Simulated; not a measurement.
Input (RI-MP2/def2-TZVPP):
A basis named .json is the Basis Set Exchange file of that set.

Input:
```yaml
crystal:
  periodic: [false, false, false]
  atoms:
    - {symbol: Sb, position_ang: [0.28375404, 0.11655380, 0.10060683]}
    - {symbol: F, position_ang: [-0.91931721, 0.71699329, -1.17294688]}
    - {symbol: F, position_ang: [-0.68862232, -1.37746481, 0.60284152]}
basis:
  gaussian:
    orbitals: def2-TZVPP
    fitting: {mean_field: def2-universal-jkfit, correlation: def2-TZVPP-RIFIT.json}
total_charge: 1
magnetization: {spin_polarized: false}
correlation: {method: mp2, electrons: outside_noble_gas}
```

Output:

```
Functional definition: HF
integrals: 0.04 GiB planned
372 factors; integrals over basis functions are off by at most 1.6e0 eV
336 factors; integrals over basis functions are off by at most 5.5e-1 eV
mean field: 0.22 GiB planned
mean field evaluation 1: about -11907.8921 eV, gradient 7.9e1 eV
mean field evaluation 2: about -11910.4721 eV, gradient 7.3e1 eV
mean field evaluation 4: about -11917.7305 eV, gradient 1.1e0 eV
mean field evaluation 8: about -11917.7386 eV, gradient 2.4e-6 eV
mean field -11917.73856783 eV, -437.9688142343 hartree, gradient 2.4e-6 eV, S^2 0.000000; 0 other end points of the search recorded, 0 dependent functions left out
11 core orbitals not correlated
reference -11917.73856783 eV, -437.9688142343 hartree; 9, 9 occupied and 92, 92 virtual orbitals, 336 factors
second order -16.44914983 eV of doubles, -0.00000000 eV of singles
Total energy: -11934.18771766 eV, -438.5733093410 hartree
```

It need not be the lowest isomer of its formula.
